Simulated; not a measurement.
Reactions of `N#[C][Sn]([F])([F])[C]#N`.

Computed with an electronic-structure code on PBE0-D4/def2-TZVP structures; ΔE is electronic, products minus reactants. CBS: MP2 limit from def2 TZ/QZ plus the TZ coupled-cluster correction, frozen cores. This one scheme is used for every species, atoms too. DFT in def2-TZVPP. Open shells (•) are unrestricted, without spin–orbit coupling. Spin–orbit coupling would lower the free atoms: a little for C, F; strongly for Sn. Elements past krypton have def2 core potentials. Bonds to Ge, Sn are less sure, by a few kJ/mol each and by 10 to 20 or more in all where they break to atoms, as the def2 sets lack core-valence functions. Scalar relativity is left out up to krypton. Each species was taken in one conformer, which may not be the lowest.

```
                                                                                                     reaction  r2SCAN-D4 (kcal/mol)  LDA (SPW92) (kcal/mol)  PBE0-D4 (kcal/mol)  CCSD/CBS(def2) (kcal/mol)
                                               `N#[C][Sn]([F])([F])[C]#N` + H₂ → `N#[C][SnH]([F])[F]` + `C#N`                  -7.9                   -10.7                -8.9                       -8.1
                                                        `N#[C][Sn]([F])([F])[C]#N` → 2 C• + 2 F• + 2 N• + Sn•                 729.6                   875.3               731.6                      714.8
                `N#[C][Sn]([F])([F])[C]#N` + `CC(C)(C#N)C#N` → `[CH3][Sn]([F])([F])[C]#N` + `CC(C#N)(C#N)C#N`                   2.6                     0.1                 2.1                        3.8
                                 `N#[C][Sn]([F])([F])[C]#N` + `O[SiH3]` → `N#CO[SiH3]` + `N#[C][SnH]([F])[F]`                  12.4                     7.0                11.9                       18.1
                                      `N#[C][Sn]([F])([F])[C]#N` + `BC` → `[CH3][Sn]([F])([F])[C]#N` + `BC#N`                 -16.7                   -17.4               -16.4                      -15.8
`N#[C][Sn]([F])([F])[C]#N` + `[CH3][GeH]([CH3])[CH3]` → `[CH3][Ge]([CH3])([CH3])[C]#N` + `N#[C][SnH]([F])[F]`                 -14.7                   -15.7               -14.9                      -13.5
                                             `N#[C][Sn]([F])([F])[C]#N` + NH₃ → `N#[C][SnH]([F])[F]` + `N#CN`                   3.7                    -2.9                 2.8                        9.3
                                        `N#[C][Sn]([F])([F])[C]#N` + CH₄ → `[CH3][Sn]([F])([F])[C]#N` + `C#N`                  -3.4                    -5.6                -3.9                       -3.9
                                          `N#[C][Sn]([F])([F])[C]#N` + H–F → `N#[C][Sn]([F])([F])[F]` + `C#N`                 -11.9                    -9.8                -9.2                       -9.4
                                           `N#[C][Sn]([F])([F])[C]#N` + `BF` → `N#CBF` + `N#[C][SnH]([F])[F]`                 -15.3                   -18.5               -15.0                      -12.4
```

Q: Give the CCSD(T)/CBS values in the same order. (Best estimate.)

A: the program gave: -6.7, 740.4, 3.8, 18.4, -15.7, -13.2, 10.0, -3.6, -9.0, -11.9 kcal/mol.

Largest T1 diagnostic: 0.015, for `N#[C][Sn]([F])([F])[C]#N`.

Wall times of runs on species here (2 to 15 atoms): PBE0-D4/def2-TZVPP single point (20 runs), 0.05 to 12 s each on 2 to 4 threads, plus one NVIDIA H100 GPU for 2 of the runs; r2SCAN-D4/def2-TZVPP single point (20 runs), 0.2 to 14 s each on 2 to 4 threads, plus one NVIDIA H100 GPU for 2 of the runs; CCSD(T)/def2-TZVPP single point (20 runs), 0.1 s to 8.4 min each on 2 to 4 threads, plus one NVIDIA H100 GPU for 4 of the runs; PBE0-D4/def2-TZVP relaxation (20 runs), 0.15 to 37 s each on 2 to 4 threads, plus one NVIDIA H100 GPU for 4 of the runs; PBE0-D4/def2-TZVP vibrational analysis (20 runs), 0.15 s to 6 min each on 2 to 4 threads, plus one NVIDIA H100 GPU for 4 of the runs. They ran on various AMD EPYC, Arm Neoverse and Intel Xeon processors (where recorded). Some hosts and some GPUs were shared with other jobs. The program was a development build.
